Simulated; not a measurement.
The curium ion Cm81+, 15 electrons, occupied as [Ne] 3s2 3p3 (the NIST ground configuration). Calculated with a radial shooting solver on a logarithmic mesh with Libxc functionals: scalar-relativistic Kohn-Sham, exchange-only LDA, spin-polarised, spherical densities, point nucleus; open shells are filled with parallel spins first (spin-orbit coupling, left out, can overturn this in heavy ions).

Normalised radial functions P(r) = r R(r), r in bohr:

r           2s up  2s down
0.001227   1.5155   1.5155
0.001362   1.6056   1.6056
0.001511   1.6978   1.6978
0.00169    1.7986   1.7987
0.001875   1.8929   1.8929
0.002097   1.9938   1.9938
0.002327   2.0855   2.0856
0.002582   2.1737   2.1737
0.002888   2.2625   2.2626
0.003205   2.3369   2.3370
0.003556   2.4009   2.4010
0.003977   2.4547   2.4547
0.004413   2.4869   2.4870
0.004897   2.4983   2.4983
0.005477   2.4822   2.4822
0.006078   2.4363   2.4363
0.006744   2.3558   2.3558
0.007543   2.2247   2.2247
0.00837    2.0569   2.0569
0.009287   1.8403   1.8403
0.01039    1.5485   1.5484
0.01153    1.2205   1.2204
0.01279    0.8369   0.8367
0.01431    0.3632   0.3630
0.01587   -0.1285  -0.1286
0.01775   -0.7048  -0.7050
0.0197    -1.2717  -1.2718
0.02186   -1.8534  -1.8536
0.02445   -2.4747  -2.4749
0.02713   -3.0229  -3.0231
0.0301    -3.5179  -3.5182
0.03367   -3.9622  -3.9626
0.03736   -4.2663  -4.2669
0.04146   -4.4451  -4.4458
0.04637   -4.4816  -4.4825
0.05145   -4.3656  -4.3666
0.05709   -4.1117  -4.1127
0.06386   -3.7049  -3.7055
0.07085   -3.2335  -3.2336
0.07862   -2.7093  -2.7088
0.08794   -2.1312  -2.1300
0.09758   -1.6219  -1.6202
0.1083    -1.1705  -1.1686
0.1211    -0.7717  -0.7700
0.1344    -0.4903  -0.4889
0.1503    -0.2777  -0.2767
0.1668    -0.1509  -0.1503
0.1851    -0.0751  -0.0748
0.207     -0.0318  -0.0316
0.2297    -0.0128  -0.0127
0.2548    -0.0046  -0.0045
0.285     -0.0013  -0.0013
0.3163    -0.0003  -0.0003
0.3509    -0.0001  -0.0001
0.3925    0.0000  0.0000
0.4356    0.0000  0.0000

2s up: eigenvalue -32021 eV, 1 radial node at r = 0.0155 bohr, <r> = 0.0532 bohr, 90 % of the charge inside 0.0831 bohr. 2s down: eigenvalue -32006 eV, 1 radial node at r = 0.0155 bohr, <r> = 0.0532 bohr, 90 % of the charge inside 0.0831 bohr.

Run time: the run behind this took 0.17 s of wall time on one thread (processor not recorded).
